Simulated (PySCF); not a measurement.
Isomers of C5H7ClO, mass 118.019 u with the commonest isotopes. Method: PBE0/def2-SVPD in PySCF (dipole) on a GFN2-xTB geometry, gas phase. One conformer each, none proved a minimum here; rigid rotors.

Question: Order these by rotational constant A, smallest first.
A. `[CH3:1][CH2:2]/[CH:3]=[CH:4]\[C:5](=[O:6])[Cl:7]` with C1–C2–C3–C4 179°, C3–C4–C5–O6 1°
B. `[Cl:1][C:2]1=[CH:3][CH2:4][CH2:5][CH2:6][O:7]1` with C2–C3–C4–C5 15°, C3–C4–C5–C6 -44°, C4–C5–C6–O7 62°, C5–C6–O7–C2 -45°
C. `[CH3:1][C@@H:2]1[CH2:3][C@@H:4]1[C:5](=[O:6])[Cl:7]` with C3–C4–C5–O6 -24°
D. `[CH3:1][C:2]([CH3:3])([Cl:4])[CH:5]=[C:6]=[O:7]` with C1–C2–C5–C6 -19°
E. `[CH3:1][C:2](=[O:3])/[C:4]([CH3:5])=[CH:6]/[Cl:7]` with C1–C2–C4–C5 -178°

Answer: D (3314 MHz), C (4222 MHz), E (4442 MHz), B (4938 MHz), A (7469 MHz).

Question: Order these by dipole moment, largest first.
A. `[CH3:1][C:2](=[O:3])/[C:4]([CH3:5])=[CH:6]/[Cl:7]` with C1–C2–C4–C5 -178°
B. `[CH3:1][C@@H:2]1[CH2:3][C@@H:4]1[C:5](=[O:6])[Cl:7]` with C3–C4–C5–O6 -24°
C. `[CH3:1][CH2:2]/[CH:3]=[CH:4]\[C:5](=[O:6])[Cl:7]` with C1–C2–C3–C4 179°, C3–C4–C5–O6 1°
D. `[Cl:1][C:2]1=[CH:3][CH2:4][CH2:5][CH2:6][O:7]1` with C2–C3–C4–C5 15°, C3–C4–C5–C6 -44°, C4–C5–C6–O7 62°, C5–C6–O7–C2 -45°

Answer: C (3.65 D), B (3.49 D), D (3.06 D), A (2.28 D).

Question: Order these by out-of-plane moment Σ m c² = (Ia + Ib − Ic)/2, smallest first.
A. `[CH3:1][C@@H:2]1[CH2:3][C@@H:4]1[C:5](=[O:6])[Cl:7]` with C3–C4–C5–O6 -24°
B. `[CH3:1][C:2]([CH3:3])([Cl:4])[CH:5]=[C:6]=[O:7]` with C1–C2–C5–C6 -19°
C. `[Cl:1][C:2]1=[CH:3][CH2:4][CH2:5][CH2:6][O:7]1` with C2–C3–C4–C5 15°, C3–C4–C5–C6 -44°, C4–C5–C6–O7 62°, C5–C6–O7–C2 -45°
D. `[CH3:1][CH2:2]/[CH:3]=[CH:4]\[C:5](=[O:6])[Cl:7]` with C1–C2–C3–C4 179°, C3–C4–C5–O6 1°

Answer: D (3.11 u·Å²), C (8.95 u·Å²), A (46.45 u·Å²), B (56.37 u·Å²).

```tsv
SMILES	point group	Ia (u·Å²)	Ib (u·Å²)	Ic (u·Å²)	κ	μa (D)	μb (D)	μc (D)
ClC1=CCCCO1	C1	102.35	328.62	413.07	-0.83	2.99	0.56	0.31
C[C@@H]1C[C@@H]1C(=O)Cl	C1	119.70	376.14	402.95	-0.94	2.72	2.06	0.72
CC/C=C\C(=O)Cl	–	67.66	541.48	602.92	-0.97	3.03	2.05	0.01
CC(=O)/C(C)=C/Cl	near Cs	113.77	413.13	520.56	-0.85	1.10	1.99	0.06
CC(C)(Cl)C=C=O	C1	152.49	357.87	397.61	-0.86	0.26	2.26	0.44
```

Time and hardware: 5 timed runs behind this (TDDFT PBE0/def2-SVPD; inputs of 14 atoms) took 29 to 63 s of wall time each (median 33 s), on one thread of various Arm Neoverse and Intel Xeon processors (where recorded). Some hosts were shared with other jobs, which can slow a run.
